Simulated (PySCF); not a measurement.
F2GaH4N, neutral, multiplicity 1. Atoms are numbered in the order given.

```xyz
8

Ga     0.2612     0.3453     0.0000
H      0.5185     1.8775     0.0000
F      0.5657    -0.6142     1.4642
F      0.5657    -0.6142    -1.4642
N     -1.7821    -0.1124     0.0000
H     -2.4638     0.6467     0.0000
H     -1.9293    -0.6934     0.8287
H     -1.9293    -0.6934    -0.8287
```
Charge 0, spin multiplicity 1.

Geometry: ωB97X-D3(BJ)/def2-SVP.

These are KT2/pcSseg-1 in PySCF values and carry that method's errors.

GIAO shieldings, no solvent; atoms alike by connectivity are averaged. δ = σ(ref) − σ: ¹H against TMS (σ = 31.47 ppm); ¹⁹F against CFCl3 (σ = 127.1 ppm); ¹⁵N against NH3 (σ = 266.2 ppm), references at their B3LYP-D3(BJ)/def2-TZVP geometries, non-relativistic.

Question: Estimate the chemical shifts. (Estimate from the structure and the level; the computed values follow.)

Answer: 
```json
[
 {"nucleus": "¹H", "atoms": "H2", "count": "1", "δ (ppm)": "5.08"},
 {"nucleus": "¹H", "atoms": "H6, H7, H8", "count": "3", "δ (ppm)": "2.25"},
 {"nucleus": "¹⁹F", "atoms": "F3, F4", "count": "2", "δ (ppm)": "-201.2"},
 {"nucleus": "¹⁵N", "atoms": "N5", "count": "1", "δ (ppm)": "42.0"}
]
```
